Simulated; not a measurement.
Values are calculated unless marked as measured or tabulated.
Species: Am51+. Configuration: [Kr] 4d8. Code: a radial shooting solver on a logarithmic mesh with Libxc functionals. Model: Dirac Kohn-Sham, PBE, spin-unpolarised, spherical densities, finite nucleus; open shells are shared between the two j in proportion to 2j + 1; Fermi nuclear charge, rms radius 5.9048 fm.

Normalised radial functions P(r) = r R(r) (large component), r in bohr:

r	3d3/2	4p1/2	4d5/2
0.001217	0.0005	0.0822	0.0001
0.001547	0.0009	0.1025	0.0002
0.001967	0.0015	0.1285	0.0003
0.002501	0.0025	0.1621	0.0006
0.003179	0.0044	0.2054	0.0012
0.004042	0.0075	0.2613	0.0024
0.005097	0.0129	0.3299	0.0045
0.006479	0.0226	0.4188	0.0087
0.008237	0.0397	0.5269	0.0166
0.01047	0.0695	0.6521	0.0312
0.01331	0.1208	0.7850	0.0576
0.01692	0.2070	0.9048	0.1039
0.02151	0.3476	0.9741	0.1818
0.02713	0.5583	0.9415	0.3012
0.03449	0.8773	0.7425	0.4843
0.04384	1.3109	0.3288	0.7311
0.05574	1.8362	-0.2797	1.0160
0.07085	2.3712	-0.9371	1.2603
0.09007	2.7661	-1.3528	1.3211
0.1136	2.8469	-1.2054	1.0418
0.1444	2.5137	-0.3388	0.3086
0.1836	1.8274	0.9642	-0.7471
0.2334	1.0439	2.0055	-1.7094
0.2967	0.4416	2.1754	-2.0812
0.3771	0.1280	1.5243	-1.7007
0.4756	0.0246	0.7153	-0.9660
0.6046	0.0025	0.2013	-0.3484
0.7686	0.0001	0.0311	-0.0732
0.9771	0.0000	0.0023	-0.0078

3d3/2: eigenvalue -6549.9 eV, 0 radial nodes, <r> = 0.128 bohr, 90 % of the charge inside 0.198 bohr. 4p1/2: eigenvalue -3647.5 eV, 2 radial nodes at r = 0.0503, 0.154 bohr, <r> = 0.280 bohr, 90 % of the charge inside 0.402 bohr. 4d5/2: eigenvalue -2989.7 eV, 1 radial node at r = 0.156 bohr, <r> = 0.303 bohr, 90 % of the charge inside 0.442 bohr.

Cost: the run behind this needed 0.1 s of wall time on one thread (processor not recorded).
